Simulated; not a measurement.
**Match the barriers**

Saddle point of C₂H₉BO₂S, closed shell (C₂H₇BO₂S ([CH3][O][B]([SH])[O][CH3]) + H₂ → C₂H₇BO₂ ([CH3][O][BH][O][CH3]) + H₂S; bonds formed: B1–H8, S2–H7; bonds broken: B1–S2, H7–H8), PBE0-D4/def2-TZVP structure:

| atom | x (Å) | y (Å) | z (Å) |
| --- | --- | --- | --- |
| B1 | 0.2592 | -0.3220 | -0.2167 |
| S2 | 1.8659 | -1.5920 | 0.3529 |
| O3 | -0.0569 | -0.7673 | -1.4790 |
| C4 | -0.9442 | 0.0216 | -2.2409 |
| O5 | -0.7030 | -0.1229 | 0.7476 |
| C6 | -0.4102 | 0.5244 | 1.9534 |
| H7 | 1.6995 | -0.0206 | -0.0016 |
| H8 | 1.0463 | 0.7914 | -0.2714 |
| H9 | 1.8056 | -1.2877 | 1.6599 |
| H10 | -1.1094 | -0.4867 | -3.1911 |
| H11 | -0.5212 | 1.0136 | -2.4422 |
| H12 | -1.9044 | 0.1452 | -1.7310 |
| H13 | 0.0627 | -0.1605 | 2.6681 |
| H14 | 0.2546 | 1.3849 | 1.8011 |
| H15 | -1.3445 | 0.8787 | 2.3908 |

Program: an electronic-structure code. Basis: def2-TZVPP, with def2-QZVPP for the basis limit. Cores are frozen in the correlated methods. B3LYP uses VWN-RPA correlation. Extrapolation: Hartree–Fock as exp(−7.88 √X), correlation as X^−2.97. Four methods, as single points on the PBE0-D4 structures, gave these electronic barriers from the start structure: 189.3, 198.5, 216.9, 266.3 kJ/mol.

The methods were, in alphabetical order, B3LYP-D4, BHLYP-D4, BLYP-D4, HF. Which gave which? (A judgement: the text doesn't fix the answer.)

By the calculation: BLYP-D4 189.3; B3LYP-D4 198.5; BHLYP-D4 216.9; HF 266.3 kJ/mol. For comparison, CCSD(T) at an estimated basis limit (MP2 extrapolated from triple and quadruple zeta, plus CCSD(T) − MP2 in triple zeta) gives 206.2 kJ/mol.

T1 diagnostic: at most 0.013.

Labels in which every atom is bracketed show which atoms are joined, not bond orders.

For scale, one of the runs: CCSD(T)/def2-TZVPP, 323 basis functions, launched by `dft run in.yaml --threads 2 --pin off --events-out ev --progress --plain --max-ram 20480MiB --backend cuda --devices 0, --max-vram 18GiB`. The run took 16 s on 2 CPU threads of an AMD EPYC 7R13 and a share of one NVIDIA H100 (shared host), with 0.86 GiB of host memory at its peak.
